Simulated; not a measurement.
Values are calculated unless marked as measured or tabulated.
Initial-state core-level shifts of the berkelium ion Bk+ when its valence configuration changes from [Rn] 5f9 7s1. Code: a radial shooting solver on a logarithmic mesh with Libxc functionals. Model: scalar-relativistic Kohn-Sham, r2SCAN, spin-polarised, spherical densities, finite nucleus; open shells are filled with parallel spins first (spin-orbit coupling, left out, can overturn this in heavy ions); meta-GGA in the generalised Kohn-Sham scheme; Fermi nuclear charge, rms radius 5.82 fm (estimated from 0.836 A^(1/3) + 0.57 fm). Shifts are changes of the shell-averaged eigenvalues in eV (positive: less bound); the change of the density at the nucleus, which sets a Mossbauer isomer shift, is in e/bohr^3, on a base of 1.054e+07.

valence              2p      3p      3d      4f  density at nucleus
5f8 6d1 7s1      -4.929  -5.238  -5.229  -5.241                +154
5f8.5 6d0.5 7s1  -2.421  -2.566  -2.562  -2.570                 +74
5f8 7s2          -6.627  -6.899  -6.896  -6.901                +452
5f9 7p1          -1.587  -1.573  -1.574  -1.575                -256
5f8.5 7s1.5      -3.230  -3.358  -3.356  -3.362                +208
5f9.5 6d0.5      +3.206  +3.306  +3.306  +3.318                -300
5f9.5 7s0.5      +2.766  +2.877  +2.876  +2.888                -184
5f10             +5.187  +5.392  +5.389  +5.416                -339
5f8 6d1 7p1      -6.522  -6.825  -6.817  -6.830                -140

Run times: 10 timed runs behind this needed 0.32 to 0.35 s of wall time each (median 0.33 s), on one thread (processor not recorded).
